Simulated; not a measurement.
A set of 12 reactions (redistribution), with CCSD(T)/CBS values in kJ/mol:

```csv
reaction,ΔE
`C=C[SiH2]O[SiH](F)F` + `BOC[SiH3]` → `BOC[SiH](F)F` + `C=C[SiH2]O[SiH3]`,34.8
`CB(S)CCl` + `C#C[SiH2][GeH3]` → `C#CB(C)CCl` + `S[SiH2][GeH3]`,23.5
`[NH2][Al]([NH2])[NH2]` + `C[O][Mg][O][SiH3]` → `C[O][Al]([NH2])[NH2]` + `[NH2][Mg][O][SiH3]`,15.1
`O=C[SiH2][SiH2][SiH3]` + `[AlH2][CH2][InH2]` → `O=C[SiH2][CH2][InH2]` + `[AlH2][SiH2][SiH3]`,6.3
`C=[CH][GaH][Cl]` + `[SiH3]CC[SiH3]` → `[SiH3][CH2][GaH][Cl]` + `C=CC[SiH3]`,-29.9
`F[SiH2]O[SiH2]Cl` + `CC(O)[SeH]` → `C[SiH2]O[SiH2]Cl` + `OC(F)[SeH]`,161.8
`C[SiH](F)[SiH2]F` + `CB(Cl)O[SiH3]` → `C[SiH](F)[SiH3]` + `FCB(Cl)O[SiH3]`,228.4
`F[SiH](Cl)C#[C][GeH3]` + `CO[SiH](O)Cl` → `O[Si@@H](Cl)O[Si@H](F)Cl` + `CC#[C][GeH3]`,-172.8
`C=N[BH][AlH][NH2]` + `CO[SiH3]` → `C=NB[SiH3]` + `C[O][AlH][NH2]`,-54.0
`CC[N](C)[Ge]([Cl])([Cl])[Cl]` + `N#[C][AlH2]` → `N#[C][Ge]([Cl])([Cl])[Cl]` + `CC[N](C)[AlH2]`,12.5
`BB[SiH3]` + `N[CH](F)[GeH3]` → `F[CH]([SiH3])[GeH3]` + `BBN`,-149.2
`[OH][Ge]([OH])([SiH3])[GeH3]` + `[CH3][AlH][CH3]` → `[CH3][Ge]([OH])([OH])[SiH3]` + `[CH3][AlH][GeH3]`,-6.4
```

Program: an electronic-structure code. Geometries: PBE0-D4/def2-TZVP. ΔE: electronic, gas phase. CBS: MP2 limit from def2 TZ/QZ plus the TZ coupled-cluster correction, frozen cores. This one scheme is used for every species. DFT in def2-TZVPP. Elements past krypton have def2 core potentials. For Ga, Ge, In, Mg, Se outer-core shells are correlated without core-valence functions, which leaves a few kJ/mol of doubt a bond. Scalar relativity is left out up to krypton. Each species was taken in one conformer, which may not be the lowest.

Problem. Give the mean, mean absolute and largest difference (level minus CCSD(T)/CBS, kJ/mol) for: PBE-D4, PBE0-D4, ωB97X-V, ωB97M-V, B2PLYP, PBE, r2SCAN, PBE0, HF/def2-TZVPP, MP2/def2-TZVPP, SCS-MP2/def2-TZVPP, MP2/def2-QZVPP, HF/CBS(def2), CCSD/CBS(def2). (Estimate.)

Solution. The calculation gave: 
```tsv
level	mean	mean absolute	largest
PBE-D4	-3.3	8.8	-31.0
PBE0-D4	-3.3	5.8	-22.2
ωB97X-V	-2.2	4.3	-16.1
ωB97M-V	-2.3	3.9	-14.6
B2PLYP	-1.7	3.3	-9.0
PBE	-3.6	9.4	-30.8
r2SCAN	-2.5	5.9	-20.6
PBE0	-3.6	6.5	-21.8
HF/def2-TZVPP	-2.7	3.7	-10.5
MP2/def2-TZVPP	-0.3	3.1	6.6
SCS-MP2/def2-TZVPP	-0.8	2.3	-5.8
MP2/def2-QZVPP	0.8	3.5	10.9
HF/CBS(def2)	-2.1	3.9	-11.1
CCSD/CBS(def2)	-0.3	1.2	2.6
```

The largest T1 diagnostic in the set is 0.017, for `C=N[BH][AlH][NH2]` (customary mark 0.02).

CCSD(T)/CBS is a level of theory with its own doubt, and the functionals carry their triple-zeta basis error, so these figures describe this set and don't rank the functionals.

Wall times of runs on species here (5 to 16 atoms): PBE-D4/def2-TZVPP single point (48 runs), 1 to 9 s each on 2 to 4 threads, plus one NVIDIA H100 GPU for 6 of the runs; B97M-V/def2-TZVPP single point (32 runs), 2.2 to 29 s each on 2 to 4 threads, plus one NVIDIA H100 GPU for one of the runs; CCSD(T)/def2-QZVPP single point (4 runs), 10 to 38 s each on 2 threads, plus one NVIDIA H100 GPU for 3 of the runs; PBE0-D4/def2-TZVP vibrational analysis (31 runs), 47 s to 5.6 min each on 2 to 4 threads, plus one NVIDIA H100 GPU for 2 of the runs. They ran on various AMD EPYC, Arm Neoverse and Intel Xeon processors (where recorded). Some hosts and some GPUs were shared with other jobs. The program was a development build.
